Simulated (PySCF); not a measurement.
The PySCF input:
```python
from pyscf import gto, scf, cc

mol = gto.M(
    atom='''
C    -1.104298   -0.033029   -0.002672
S     0.687163    0.020553    0.001663
H    -1.436201   -0.647450   -0.835764
H    -1.446032   -0.462069    0.935869
H    -1.486597    0.978850   -0.110675
''',
    basis='6-31g*',
    charge=0,
    spin=1,
    verbose=4,
)

mf = scf.UHF(mol)
mf.kernel()

mycc = cc.CCSD(mf)
mycc.kernel()
et = mycc.ccsd_t()
print('E(CCSD(T)) = %.10f' % (mycc.e_tot + et))
```

Question: What is the computed nuclear repulsion energy (CCSD(T)/6-31G* run with PySCF)?

Answer: 48.6783 Eh

Question: What MP2 correlation energy does CCSD(T)/6-31G* give?

Answer: -0.2358 Eh

Question: What SCF-reference <S^2> does CCSD(T)/6-31G* give?

Answer: 0.758

Question: What is the computed SCF-reference dipole moment (CCSD(T)/6-31G*)?

Answer: 1.75 D

Question: Predict the number of basis functions from CCSD(T)/6-31G*.

Answer: 38

Question: Predict the total energy from CCSD(T)/6-31G*.

Answer: -437.3727 Eh

These values belong to the state on which the SCF converged, which isn't shown to be the lowest.
